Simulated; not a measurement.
Reactions of F₃GeH₃Sn (`[F][Sn]([F])([F])[GeH3]`).

Program: an electronic-structure code. Geometries: PBE0-D4/def2-TZVP. ΔE: electronic, gas phase. CCSD(T)/CBS is the MP2 limit (def2-TZVPP, def2-QZVPP) plus CCSD(T) − MP2 in def2-TZVPP, frozen cores. This one scheme is used for every species. DFT in def2-TZVPP. B3LYP here is the variant with VWN-RPA as its local correlation; programs differ in this. def2 core potentials past Kr. For Br, Ga, Ge, Se, Sn outer-core shells are correlated without core-valence functions, which leaves a few kJ/mol of doubt a bond. Scalar relativity is left out up to krypton. One conformer a species, not always the lowest.

```csv
reaction,CCSD/CBS(def2) (kJ/mol),PBE-D4 (kJ/mol),B3LYP-D4 (kJ/mol),B2PLYP (kJ/mol),CCSD(T)/CBS(def2) (kJ/mol)
`[F][Sn]([F])([F])[GeH3]` + `C=C(F)Br` → `[F][Sn]([F])([F])[F]` + `C=[C]([GeH3])Br`,-33,-1,-9,-22,-35
`[F][Sn]([F])([F])[GeH3]` + H–F → `[F][Sn]([F])([F])[F]` + GeH₄,47,53,50,41,47
`[F][Sn]([F])([F])[GeH3]` → `[F][Sn][F]` + `[F][GeH3]`,8,2,-12,-14,12
`[F][Sn]([F])([F])[GeH3]` + `[CH3][AlH][SH]` → `[CH3][AlH][GeH3]` + `[F][Sn]([F])([F])[SH]`,108,106,111,111,107
`[F][Sn]([F])([F])[GeH3]` + `BNC` → `B[N](C)[GeH3]` + `[F][SnH]([F])[F]`,71,84,79,73,69
`[F][Sn]([F])([F])[GeH3]` + `C[Si](F)(F)N=C=O` → `O=C=[N][Sn]([F])([F])[F]` + `C[Si](F)(F)[GeH3]`,151,149,160,155,148
`[F][Sn]([F])([F])[GeH3]` + `CO[CH2][GaH2]` → `C[O][Sn]([F])([F])[F]` + `[GaH2][CH2][GeH3]`,-38,-16,-17,-29,-41
`[F][Sn]([F])([F])[GeH3]` + H₂Se → `[F][Sn]([F])([F])[SeH]` + GeH₄,-9,-5,-6,-8,-11
`[F][Sn]([F])([F])[GeH3]` + `F[SiH](F)S` → `F[SiH](F)[S][GeH3]` + `[F][SnH]([F])[F]`,16,20,19,17,15
`[F][Sn]([F])([F])[GeH3]` + H₂ → `[F][SnH]([F])[F]` + GeH₄,45,56,51,44,49
```

Largest T1 diagnostic: 0.017, for `[F][Sn][F]`.

Wall times of runs on species here (2 to 12 atoms): PBE-D4/def2-TZVPP single point (25 runs), 0.1 to 3.8 s each on 2 to 4 threads; PBE0-D4/def2-TZVP vibrational analysis (21 runs), 0.15 s to 3.6 min each on 2 to 4 threads, plus one NVIDIA H100 GPU for one of the runs. They ran on various AMD EPYC, Arm Neoverse and Intel Xeon processors (where recorded). Some hosts and some GPUs were shared with other jobs. The program was a development build.
